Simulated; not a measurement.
Results of a calculation; reference values are marked as such.
Ionisation ladder of caesium, from Cs to Cs12+. Each ion is in the ground configuration listed by NIST, and IE = E(next ion) - E(this ion). Code: a radial shooting solver on a logarithmic mesh with Libxc functionals. Model: Dirac Kohn-Sham, LDA (Slater exchange, Perdew-Wang correlation), spin-unpolarised, spherical densities, point nucleus; open shells fill j = l - 1/2 first.

| species | configuration | IE, Delta-SCF (eV) | -e(HOMO) (eV) | HOMO | <r> HOMO (bohr) | IE, NIST (eV) | kind | error (eV) |
|---|---|---|---|---|---|---|---|---|
| Cs | [Xe] 6s1 | 3.996 | 2.225 | 6s1/2 | 5.54 | 3.894 | exp. | +0.102 |
| Cs+ | [Xe] | 23.247 | 18.302 | 5p3/2 | 2.10 | 23.157 | exp. | +0.089 |
| Cs2+ | [Kr] 4d10 5s2 5p5 | 33.618 | 28.317 | 5p3/2 | 2.01 | 33.195 | semi-emp. | +0.423 |
| Cs3+ | [Kr] 4d10 5s2 5p4 | 44.629 | 39.025 | 5p3/2 | 1.94 | 43 | theory | +1.629 |
| Cs4+ | [Kr] 4d10 5s2 5p3 | 56.188 | 50.324 | 5p3/2 | 1.87 | 56 | theory | +0.188 |
| Cs5+ | [Kr] 4d10 5s2 5p2 | 70.810 | 64.526 | 5p1/2 | 1.76 | 69 | theory | +1.710 |
| Cs6+ | [Kr] 4d10 5s2 5p1 | 83.635 | 77.162 | 5p1/2 | 1.71 | 83 | theory | +0.735 |
| Cs7+ | [Kr] 4d10 5s2 | 112.46 | 105.29 | 5s1/2 | 1.54 | 110 | semi-emp. | +2.4 |
| Cs8+ | [Kr] 4d10 5s1 | 126.84 | 119.66 | 5s1/2 | 1.51 | 125.6 | semi-emp. | +1.2 |
| Cs9+ | [Kr] 4d10 | 209.82 | 196.85 | 4d5/2 | 0.816 | 213 | exp. | -3.5 |
| Cs10+ | [Kr] 4d9 | 236.29 | 222.92 | 4d5/2 | 0.800 | 233 | theory | +3.3 |
| Cs11+ | [Kr] 4d8 | 263.53 | 249.78 | 4d5/2 | 0.786 | 261 | theory | +2.5 |
| Cs12+ | [Kr] 4d7 | 291.52 | 277.40 | 4d5/2 | 0.772 | 289 | theory | +2.5 |

Reference values: NIST Atomic Spectra Database (exp. = measured, semi-emp. = semi-empirical, theory = theoretical value adopted there). Errors are taken from the NIST values before rounding. The ionisation energy per charge of the ion left behind rises most, in proportion, at Cs+ ([Xe]), from 3.996 to 11.623 eV. Against the entries that are not theoretical the mean signed error is +1.0 % and the largest +2.6 %. Spin polarisation and multiplet splitting are left out, so open shells lie too high by an amount that depends on their filling.

Beside tabulated values, note that spin-unpolarised runs miss the spin-polarisation part of the exchange energy of open shells.

Cost: 14 timed runs behind this took 0.09 to 3.1 s of wall time each (median 0.11 s), on one thread (processor not recorded).
